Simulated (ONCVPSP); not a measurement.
LDA (Perdew-Zunger) ONCV dataset for U, scalar-relativistic all-electron reference.

ONCVPSP 4.0.1 was run on this input:

```
# ATOM AND REFERENCE CONFIGURATION
# atsym  z   nc   nv     iexc    psfile
  U 92.00   13    5        3      upf
#
#   n    l    f
    1    0    2.00
    2    0    2.00
    2    1    6.00
    3    0    2.00
    3    1    6.00
    3    2   10.00
    4    0    2.00
    4    1    6.00
    4    2   10.00
    4    3   14.00
    5    0    2.00
    5    1    6.00
    5    2   10.00
    5    3    3.00
    6    0    2.00
    6    1    6.00
    6    2    1.00
    7    0    1.50
#
# PSEUDOPOTENTIAL AND OPTIMIZATION
# lmax
    3
#
#   l,   rc,      ep,       ncon, nbas, qcut
    0    2.30    0.00    4    8    5.50
    1    1.85    0.00    3    7    5.30
    2    4.00    0.00    4    9    4.60
    3    1.40    0.00    3    7    7.50
#
# LOCAL POTENTIAL
# lloc, lpopt,  rc(5),   dvloc0
    3    5    1.40    0.00
#
# VANDERBILT-KLEINMAN-BYLANDER PROJECTORs
# l, nproj, debl
    0    3    0.80
    1    2    0.80
    2    3    1.80
    3    0    1.20
#
# MODEL CORE CHARGE
# icmod, fcfact, rcfact
    2    0.20    0.80
#
# LOG DERIVATIVE ANALYSIS
# epsh1, epsh2, depsh
   -3.00    5.00    0.02
#
# OUTPUT GRID
# rlmax, drl
    6.00    0.01
#
# TEST CONFIGURATIONS
# ncnf
    4
# nvcnf
#   n    l    f
    5
    5    3    3.00
    6    0    2.00
    6    1    6.00
    6    2    1.00
    7    0    2.00
#
    5
    5    3    3.00
    6    0    2.00
    6    1    6.00
    6    2    1.00
    7    0    1.00
#
    5
    5    3    3.00
    6    0    2.00
    6    1    6.00
    6    2    1.00
    7    0    0.00
#
    5
    5    3    4.00
    6    0    2.00
    6    1    6.00
    6    2    0.00
    7    0    1.00
#
```

Command:

```bash
oncvpsp.x < U.dat > U.out
```

Resulting log (shortened: citation, most of the input echo, consistency checks and plot data are left out):

```
ONCVPSP  (Optimized Norm-Conservinng Vanderbilt PSeudopotential)
scalar-relativistic version 4.0.1

#   n    l    f        energy (Ha)
    1    0    2.00    -4.2639364E+03
    2    0    2.00    -7.9738010E+02
    2    1    6.00    -6.6227629E+02
    3    0    2.00    -2.0139174E+02
    3    1    6.00    -1.6391328E+02
    3    2   10.00    -1.3146715E+02
    4    0    2.00    -5.1369341E+01
    4    1    6.00    -3.9131661E+01
    4    2   10.00    -2.6848151E+01
    4    3   14.00    -1.3818434E+01
    5    0    2.00    -1.1514176E+01
    5    1    6.00    -7.7209609E+00
    5    2   10.00    -3.7459575E+00
    5    3    3.00    -2.3550415E-01
    6    0    2.00    -1.8751936E+00
    6    1    6.00    -9.6672177E-01
    6    2    1.00    -1.9032537E-01
    7    0    1.50    -2.5391347E-01

Reference configufation results
  iterations    25
  all-electron total energy (Ha)   -2.79650113D+04

Begin loop to  construct optimized pseudo wave functions
and semi-local pseudopoentials for all angular momenta

   Wellstate for l =  0  n =  8
     eigenvalue =   0.5461
     asymptotic potential =   1.0461
     half-point radius =  5.1696

Calculating optimized projector #   1

 for l=   0

    Fraction of norm inside rc  0.947798
    Optimizing pswf for qcut=   5.49 a_B^-1,  ecut=  15.08 Ha
    Residual kinetic energy error=  2.17D-06 Ha

    Energy error per electron        Cutoff
         Ha          eV             Ha
         0.01000     0.27211        8.11
         0.00100     0.02721       10.62
         0.00010     0.00272       12.51
         0.00001     0.00027       14.02

Calculating optimized projector #   2

 for l=   0

    Fraction of norm inside rc  0.078388
    Optimizing pswf for qcut=   5.49 a_B^-1,  ecut=  15.08 Ha
    Residual kinetic energy error=  2.98D-06 Ha

    Energy error per electron        Cutoff
         Ha          eV             Ha
         0.01000     0.27211        6.80
         0.00100     0.02721       10.13
         0.00010     0.00272       12.37
         0.00001     0.00027       14.11

Calculating optimized projector #   3

 for l=   0

    Fraction of norm inside rc  0.112497
    Optimizing pswf for qcut=   5.49 a_B^-1,  ecut=  15.08 Ha
    Residual kinetic energy error=  9.43D-06 Ha

    Energy error per electron        Cutoff
         Ha          eV             Ha
         0.01000     0.27211        8.09
         0.00100     0.02721       11.02
         0.00010     0.00272       13.16
         0.00001     0.00027       15.03

WARNING wellstate: negative energy specified for n= 7 l=  1
WARNING scattering state with energy  0.25000000
WARNING will be used for the first projector

   Wellstate for l =  1  n =  7
     eigenvalue =   0.2500
     asymptotic potential =   0.7500
     half-point radius =  3.9167

Calculating optimized projector #   1

 for l=   1

    Fraction of norm inside rc  0.566422
    Optimizing pswf for qcut=   5.30 a_B^-1,  ecut=  14.04 Ha
    Residual kinetic energy error=  2.16D-04 Ha

    Energy error per electron        Cutoff
         Ha          eV             Ha
         0.01000     0.27211        8.90
         0.00100     0.02721       12.08
         0.00010     0.00272       20.66
         0.00001     0.00027       61.59

Calculating optimized projector #   2

 for l=   1

    Fraction of norm inside rc  0.122931
    Optimizing pswf for qcut=   5.30 a_B^-1,  ecut=  14.04 Ha
    Residual kinetic energy error=  1.69D-04 Ha

    Energy error per electron        Cutoff
         Ha          eV             Ha
         0.01000     0.27211        8.23
         0.00100     0.02721       11.85
         0.00010     0.00272       14.97
         0.00001     0.00027       43.44

   Wellstate for l =  2  n =  9
     eigenvalue =   1.6097
     asymptotic potential =   2.1097
     half-point radius =  6.4471

   Wellstate for l =  2  n = 11
     eigenvalue =   3.4097
     asymptotic potential =   3.9097
     half-point radius =  6.6383

Calculating optimized projector #   1

 for l=   2

    Fraction of norm inside rc  0.797464
    Optimizing pswf for qcut=   4.60 a_B^-1,  ecut=  10.57 Ha
    Residual kinetic energy error=  4.66D-10 Ha

    Energy error per electron        Cutoff
         Ha          eV             Ha
         0.01000     0.27211        3.44
         0.00100     0.02721        4.89
         0.00010     0.00272        6.20
         0.00001     0.00027        7.23

Calculating optimized projector #   2

 for l=   2

    Fraction of norm inside rc  0.250331
    Optimizing pswf for qcut=   4.60 a_B^-1,  ecut=  10.57 Ha
    Residual kinetic energy error=  1.31D-07 Ha

    Energy error per electron        Cutoff
         Ha          eV             Ha
         0.01000     0.27211        4.57
         0.00100     0.02721        6.11
         0.00010     0.00272        7.25
         0.00001     0.00027        8.46

Calculating optimized projector #   3

 for l=   2

    Fraction of norm inside rc  0.197199
    Optimizing pswf for qcut=   4.60 a_B^-1,  ecut=  10.57 Ha
    Residual kinetic energy error=  1.85D-05 Ha

    Energy error per electron        Cutoff
         Ha          eV             Ha
         0.01000     0.27211        5.66
         0.00100     0.02721        7.76
         0.00010     0.00272        9.22
         0.00001     0.00027       16.23

Calculating optimized projector #   1

 for l=   3

    Fraction of norm inside rc  0.547209
    Optimizing pswf for qcut=   7.50 a_B^-1,  ecut=  28.12 Ha
    Residual kinetic energy error=  1.77D-02 Ha

    Energy error per electron        Cutoff
         Ha          eV             Ha
         0.01000     0.27211       31.59
         0.00100     0.02721      109.79

Construct Vanderbilt / Kleinmman-Bylander projectors

B matrix Hermiticity error, ll=   0
   1   2    1.6819E-04
   1   3   -2.7725E-04
   2   3    3.5455E-05

  Orthonormal projector coefficients  1.3593E+01  4.1054E+00  9.1188E-01

B matrix Hermiticity error, ll=   1
   1   2    1.4600E-04

  Orthonormal projector coefficients  1.0316E+01  1.4473E+00

B matrix Hermiticity error, ll=   2
   1   2    7.5020E-05
   1   3    1.6580E-04
   2   3   -9.2471E-05

  Orthonormal projector coefficients  8.0909E+00  1.1101E+00  1.6896E-01

Model core correction analysis
  based on d2Exc/dn_idn_j

d2excae - all-electron derivatives

   -1.411856D-02   -1.510685D-02   -1.245788D-02   -5.960435D-03
   -3.382711D-03
   -1.510636D-02   -2.040320D-02   -1.681796D-02   -5.620372D-03
   -1.970722D-03
   -1.245732D-02   -1.681788D-02   -1.819173D-02   -1.000623D-02
   -4.202665D-03
   -5.960330D-03   -5.620881D-03   -1.000659D-02   -1.639525D-02
   -1.645942D-02
   -3.381990D-03   -1.970665D-03   -4.202123D-03   -1.645429D-02
   -2.294724D-02

d2excps - pseudofunction derivatives with no core correction

   -3.131226D-02   -2.876681D-02   -1.896861D-02   -7.276856D-03
   -4.781659D-03
   -2.876750D-02   -2.974606D-02   -2.131851D-02   -6.907335D-03
   -2.972455D-03
   -1.896925D-02   -2.131874D-02   -2.135013D-02   -1.094112D-02
   -4.599019D-03
   -7.276406D-03   -6.906932D-03   -1.094049D-02   -1.655036D-02
   -1.654626D-02
   -4.781096D-03   -2.972486D-03   -4.598464D-03   -1.654114D-02
   -2.306514D-02

rms 2nd derivative error    6.020720E-03

amplitude prefactor, scale prefactor
    7.3075    1.2132

d2excps - pseudofunction derivatives with core correction

   -1.915599D-02   -1.877410D-02   -1.471816D-02   -6.571673D-03
   -3.751512D-03
   -1.877379D-02   -2.049564D-02   -1.721774D-02   -6.178042D-03
   -2.074098D-03
   -1.471767D-02   -1.721757D-02   -1.894372D-02   -1.044825D-02
   -4.270790D-03
   -6.571037D-03   -6.177660D-03   -1.044768D-02   -1.643469D-02
   -1.649385D-02
   -3.750802D-03   -2.074038D-03   -4.270249D-03   -1.648873D-02
   -2.296606D-02

rms 2nd derivative error    1.618031E-03

Pseudoatom total energy  -51.615967

Diagnostic tests using Vanderbilt-Kleinman-Bylander pseudopotentials
  1 or more projectors used as specified by nproj input data

   l    rcore       rmatch      e in        delta e   norm test  slope test

   0   2.3036071   2.3735496  -1.8751936   0.0000008   1.0001527   1.0001472
   0   2.3036071   2.3735496  -0.2539135   0.0000018   1.0000304   1.0000268
   0   2.3036071   2.3735496   0.5460865   0.0000128   1.0002078   1.0002078

   1   1.8572959   1.9136875  -0.9667218   0.0000390   1.0000937   1.0002204
   1   1.8572959   1.9136875   0.2500000   0.0000518   1.0003395   1.0003395

   2   4.0180989   4.1400971  -0.1903254  -0.0000001   1.0000174   1.0000201
   2   4.0180989   4.1400971   1.6096746   0.0000023   1.0000867   1.0000867
   2   4.0180989   4.1400971   3.4096746   0.0000086   1.0001490   1.0001490

   3   1.4020904   1.4446609  -0.2355042  -0.0001805   0.9998938   0.9993108

 Testing for bound ghosts
   n   l    E NL Schr. Eq   E Basis Diag.   E Cutoff

   1   0       -1.875193       -1.872432     66.16
   2   0       -0.253912       -0.237390     66.16

   2   1       -0.966683       -0.964257     64.31

   3   2       -0.190325       -0.189517     34.36

 Testing for highly-localized positive-energy ghosts
       l    <radius>/rc     E Basis Diag.   E Cutoff

       0        0.216480        3.214928     66.16  WARNING - GHOST(+)

       1        0.885021        2.318591     64.31  WARNING - GHOST(+)

       2        0.782445        5.822498     34.36  WARNING - GHOST(+)

Test configuration 0

   n   l     f        eae           eps        diff
   1   0  2.0000-4263.93636558
   2   0  2.0000 -797.38010376
   2   1  6.0000 -662.27629296
   3   0  2.0000 -201.39174441
   3   1  6.0000 -163.91327809
   3   2 10.0000 -131.46715063
   4   0  2.0000  -51.36934102
   4   1  6.0000  -39.13166060
   4   2 10.0000  -26.84815093
   4   3 14.0000  -13.81843408
   5   0  2.0000  -11.51417649
   5   1  6.0000   -7.72096093
   5   2 10.0000   -3.74595745
   5   3  3.0000   -0.23550415   -0.23568465   -1.81D-04
   6   0  2.0000   -1.87519356   -1.87519278    7.83D-07
   6   1  6.0000   -0.96672177   -0.96668280    3.90D-05
   6   2  1.0000   -0.19032537   -0.19032548   -1.08D-07
   7   0  1.5000   -0.25391347   -0.25391165    1.82D-06

    Total energies and differences
      AE_ref= -2.79650113D+04  AE_tst= -2.79650113D+04  dif=  0.00D+00
      PS_ref= -5.16159666D+01  PS_tst= -5.16159666D+01  dif= -2.84D-14
      PSP excitation error=  2.84D-14

Test configuration 1

   n   l     f        eae           eps        diff
   1   0  2.0000-4263.82817497
   2   0  2.0000 -797.27234537
   2   1  6.0000 -662.16852451
   3   0  2.0000 -201.28415046
   3   1  6.0000 -163.80568353
   3   2 10.0000 -131.35956540
   4   0  2.0000  -51.26169690
   4   1  6.0000  -39.02401233
   4   2 10.0000  -26.74050916
   4   3 14.0000  -13.71081180
   5   0  2.0000  -11.40655788
   5   1  6.0000   -7.61331793
   5   2 10.0000   -3.63826063
   5   3  3.0000   -0.12805713   -0.12807285   -1.57D-05
   6   0  2.0000   -1.76709428   -1.76699972    9.46D-05
   6   1  6.0000   -0.85876513   -0.85875743    7.69D-06
   6   2  1.0000   -0.09094166   -0.09097656   -3.49D-05
   7   0  2.0000   -0.16182992   -0.16182111    8.81D-06

    Total energies and differences
      AE_ref= -2.79650113D+04  AE_tst= -2.79651149D+04  dif= -1.04D-01
      PS_ref= -5.16159666D+01  PS_tst= -5.17196247D+01  dif= -1.04D-01
      PSP excitation error=  5.74D-05

Test configuration 2

   n   l     f        eae           eps        diff
   1   0  2.0000-4264.05459448
   2   0  2.0000 -797.49781503
   2   1  6.0000 -662.39401567
   3   0  2.0000 -201.50922499
   3   1  6.0000 -164.03075855
   3   2 10.0000 -131.58462493
   4   0  2.0000  -51.48686533
   4   1  6.0000  -39.24918749
   4   2 10.0000  -26.96566884
   4   3 14.0000  -13.93592607
   5   0  2.0000  -11.63162318
   5   1  6.0000   -7.83842399
   5   2 10.0000   -3.86346440
   5   3  3.0000   -0.35243424   -0.35282362   -3.89D-04
   6   0  2.0000   -1.99299471   -1.99312159   -1.27D-04
   6   1  6.0000   -1.08402123   -1.08395136    6.99D-05
   6   2  1.0000   -0.29760595   -0.29756185    4.41D-05
   7   0  1.0000   -0.35171872   -0.35172854   -9.82D-06

    Total energies and differences
      AE_ref= -2.79650113D+04  AE_tst= -2.79648602D+04  dif=  1.51D-01
      PS_ref= -5.16159666D+01  PS_tst= -5.14647608D+01  dif=  1.51D-01
      PSP excitation error= -8.18D-05

Test configuration 3

   n   l     f        eae           eps        diff
   1   0  2.0000-4264.31570752
   2   0  2.0000 -797.75760565
   2   1  6.0000 -662.65383266
   3   0  2.0000 -201.76837023
   3   1  6.0000 -164.28990119
   3   2 10.0000 -131.84376134
   4   0  2.0000  -51.74607511
   4   1  6.0000  -39.50839629
   4   2 10.0000  -27.22485079
   4   3 14.0000  -14.19503848
   5   0  2.0000  -11.89049945
   5   1  6.0000   -8.09729924
   5   2 10.0000   -4.12237661
   5   3  3.0000   -0.60913932   -0.61013229   -9.93D-04
   6   0  2.0000   -2.25204389   -2.25257843   -5.35D-04
   6   1  6.0000   -1.34083986   -1.34072274    1.17D-04
   6   2  1.0000   -0.52963383   -0.52947441    1.59D-04

    Total energies and differences
      AE_ref= -2.79650113D+04  AE_tst= -2.79644065D+04  dif=  6.05D-01
      PS_ref= -5.16159666D+01  PS_tst= -5.10108162D+01  dif=  6.05D-01
      PSP excitation error= -3.34D-04

Test configuration 4

   n   l     f        eae           eps        diff
   1   0  2.0000-4263.91489637
   2   0  2.0000 -797.35115526
   2   1  6.0000 -662.24794487
   3   0  2.0000 -201.35253752
   3   1  6.0000 -163.87409502
   3   2 10.0000 -131.42861049
   4   0  2.0000  -51.33150616
   4   1  6.0000  -39.09413922
   4   2 10.0000  -26.81066359
   4   3 14.0000  -13.77987482
   5   0  2.0000  -11.47822765
   5   1  6.0000   -7.68775682
   5   2 10.0000   -3.71985650
   5   3  4.0000   -0.25047562   -0.24966103    8.15D-04
   6   0  2.0000   -1.89334749   -1.88893695    4.41D-03
   6   1  6.0000   -1.00760946   -1.00811702   -5.08D-04
   7   0  1.0000   -0.33032711   -0.33009719    2.30D-04

    Total energies and differences
      AE_ref= -2.79650113D+04  AE_tst= -2.79648817D+04  dif=  1.30D-01
      PS_ref= -5.16159666D+01  PS_tst= -5.14839454D+01  dif=  1.32D-01
      PSP excitation error= -2.47D-03
```

The run took about 4.8 s on one core of a shared server CPU.
